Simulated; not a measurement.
Consider the formal exchange of groups at a Te–C bond: `NC#C[TeH]` + propane → `CC(C)[TeH]` + `C#CN`.

Program: an electronic-structure code. Geometries: PBE0-D4/def2-TZVP. ΔE: electronic, gas phase. CCSD(T)/CBS adds triple-zeta CCSD(T) − MP2 to the extrapolated MP2 energy (def2 sets, frozen cores). This one scheme is used for every species. Functionals use def2-TZVPP. Elements past krypton have def2 core potentials. For Te outer-core shells are correlated without core-valence functions, which leaves a few kJ/mol of doubt a bond. One conformer a species, not always the lowest.

`NC#C[TeH]`:

Cartesian coordinates in Å:
```
N -0.747 -0.969 1.269
C -0.156 -0.328 0.265
C 0.364 0.320 -0.619
Te 1.288 1.137 -2.193
H -1.623 -1.429 1.080
H -0.156 -1.449 1.929
H 1.029 2.717 -1.733
```

`CCC`:

Z-matrix (Å, degrees):
```
C
C 1 1.519
H 1 1.094 2 111.1
H 1 1.094 2 111.1 3 119.5
H 1 1.093 2 111.7 3 -120.3
C 2 1.519 1 112.7 3 -59.7
H 2 1.095 1 109.5 3 178.2
H 2 1.095 1 109.5 3 62.4
H 6 1.094 2 111.0 1 59.7
H 6 1.093 2 111.7 1 -180.0
H 6 1.094 2 111.1 1 -59.7
```

`CC(C)[TeH]`:

Z-matrix (Å, degrees):
```
C
C 1 1.516
H 1 1.092 2 112.2
H 1 1.094 2 111.3 3 121.4
H 1 1.095 2 109.8 3 -119.8
C 2 1.513 1 112.6 3 178.3
Te 2 2.171 1 107.5 3 -58.3
H 2 1.091 1 109.7 3 55.0
H 6 1.091 2 112.0 1 -179.3
H 6 1.093 2 111.1 1 59.9
H 6 1.097 2 109.8 1 -59.5
H 7 1.659 2 93.7 1 -179.4
```

`C#CN`:

```xyz
6

C    -1.127   -0.858    0.289
C    -0.151   -0.187    0.086
N     0.976    0.520   -0.104
H    -1.992   -1.449    0.466
H     1.312    0.539   -1.056
H     0.981    1.436    0.320
```

```json
{"species": "`NC#C[TeH]`", "PBE0-D4 energy (Eh)": "-400.61930"}
{"species": "`CCC`", "PBE0-D4 energy (Eh)": "-119.03533"}
{"species": "`CC(C)[TeH]`", "PBE0-D4 energy (Eh)": "-387.06526"}
{"species": "`C#CN`", "PBE0-D4 energy (Eh)": "-132.58132"}
```

Problem. Work out ΔE.

Solution. ΔE = (-387.06526) + (-132.58132) − (-400.61930) − (-119.03533) = 0.00805 Eh = +21.1 kJ/mol. CCSD(T)/CBS gives +9.5 kJ/mol.

Largest T1 diagnostic among the species: 0.013.

Leaving LDA and LC-ωPBE aside and taking each functional with its dispersion term where it has one, the values, not all of them listed here, spread over 10.9 kJ/mol, from ωB97M-V to B97M-V. LDA lies −6.0 kJ/mol from PBE without D4. At CCSD(T), def2-SVP lies +7.2 kJ/mol from the extrapolated value and def2-TZVPP +5.0 kJ/mol. The D4 term adds −8.3 kJ/mol with B3LYP and −4.3 kJ/mol with PBE0; it sums over pairs of atoms, weighted by their polarisabilities, and B3LYP, whose exchange is more repulsive, gets the larger term.

B3LYP here is the variant with VWN-RPA as its local correlation; programs differ in this.

Wall times of runs on species here (6 to 12 atoms): PBE0-D4/def2-TZVPP single point (4 runs), 0.6 to 4 s each on 2 to 4 threads; LC-wPBE/def2-TZVPP single point, 2.8 s on 2 threads; B97M-V/def2-TZVPP single point (4 runs), 1.4 to 12 s each on 2 to 4 threads; wB97M-V/def2-TZVPP single point (4 runs), 1.9 to 15 s each on 2 to 4 threads; CCSD(T)/def2-TZVPP single point (4 runs), 3.3 s to 4.6 min each on 2 to 4 threads; PBE0-D4/def2-TZVP vibrational analysis (4 runs), 15 s to 3 min each on 2 to 4 threads. The processor was Arm Neoverse V1 (where recorded). Some hosts were shared, so the times are rough. The program was a development build.
